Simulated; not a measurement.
Bk I, 97 electrons, occupied as [Rn] 5f9 7s2.

All-electron calculation, Dirac Kohn-Sham, exchange-only LDA, spin-unpolarised, spherical densities, finite nucleus; open shells fill j = l - 1/2 first; Fermi nuclear charge, rms radius 5.82 fm. Program: a radial shooting solver on a logarithmic mesh with Libxc functionals.

Energy parts (eV):
| part | energy |
|---|---|
| total | -875473.32 |
| kinetic | 1103727.65 |
| electron-nucleus | -2289851.98 |
| Hartree | 324321.27 |
| exchange | -13670.26 |

Orbitals (lengths in bohr, moments of r in powers of bohr; r(max) is where P^2 peaks):
| orbital | occ. | eigenvalue (eV) | <r^2> | r(max) | small-component weight |
|---|---|---|---|---|---|
| 1s1/2 | 2 | -131600.7 | 0.0002252 | 0.007368 | 1.44e-01 |
| 2s1/2 | 2 | -25085.11 | 0.003285 | 0.04475 | 3.43e-02 |
| 2p1/2 | 2 | -24273.14 | 0.002231 | 0.03138 | 3.46e-02 |
| 2p3/2 | 4 | -19282.35 | 0.003389 | 0.04099 | 2.86e-02 |
| 3s1/2 | 2 | -6435.960 | 0.02130 | 0.1267 | 1.19e-02 |
| 3p1/2 | 2 | -6056.846 | 0.01899 | 0.1167 | 1.19e-02 |
| 3p3/2 | 4 | -4891.184 | 0.02504 | 0.1357 | 1.01e-02 |
| 3d3/2 | 4 | -4286.764 | 0.01866 | 0.1038 | 9.98e-03 |
| 3d5/2 | 6 | -4057.503 | 0.02025 | 0.1088 | 9.55e-03 |
| 4s1/2 | 2 | -1686.226 | 0.09768 | 0.2811 | 4.40e-03 |
| 4p1/2 | 2 | -1511.024 | 0.09660 | 0.2763 | 4.31e-03 |
| 4p3/2 | 4 | -1198.825 | 0.1230 | 0.3126 | 3.62e-03 |
| 4d3/2 | 4 | -919.2979 | 0.1206 | 0.2994 | 3.41e-03 |
| 4d5/2 | 6 | -862.9707 | 0.1288 | 0.3096 | 3.25e-03 |
| 4f5/2 | 6 | -494.4014 | 0.1187 | 0.2596 | 2.91e-03 |
| 4f7/2 | 8 | -479.0749 | 0.1225 | 0.2640 | 2.84e-03 |
| 5s1/2 | 2 | -381.0977 | 0.4052 | 0.5753 | 1.50e-03 |
| 5p1/2 | 2 | -309.8937 | 0.4341 | 0.5882 | 1.40e-03 |
| 5p3/2 | 4 | -230.8885 | 0.5541 | 0.6617 | 1.14e-03 |
| 5d3/2 | 4 | -126.1890 | 0.6817 | 0.7053 | 9.34e-04 |
| 5d5/2 | 6 | -114.4469 | 0.7324 | 0.7288 | 8.77e-04 |
| 6s1/2 | 2 | -52.8174 | 1.992 | 1.215 | 3.58e-04 |
| 6p1/2 | 2 | -31.9906 | 2.520 | 1.320 | 2.83e-04 |
| 6p3/2 | 4 | -19.9038 | 3.583 | 1.537 | 1.98e-04 |
| 7s1/2 | 2 | -3.2856 | 18.79 | 3.347 | 3.38e-05 |
| 5f5/2 | 6 | -2.9805 | 1.972 | 0.8920 | 4.23e-04 |
| 5f7/2 | 3 | -1.5455 | 2.244 | 0.9113 | 3.96e-04 |
| 7p1/2 | 0 | -0.7812 | 41.40 | 4.586 | 1.44e-05 |
| 6d3/2 | 0 | -0.4646 | 20.28 | 2.364 | 4.53e-05 |
| 7p3/2 | 0 | -0.3289 | 70.12 | 5.740 | 8.65e-06 |
| 6d5/2 | 0 | -0.1185 | 32.23 | 2.621 | 3.27e-05 |

The highest occupied level is 5f7/2 at -1.545 eV. Summed over all electrons, <r^2> = 94.74 bohr^2, which gives a Langevin (diamagnetic) susceptibility term of -75 x 10^-6 cm^3/mol.

Cost: the run behind this took 0.29 s of wall time on one thread (processor not recorded).
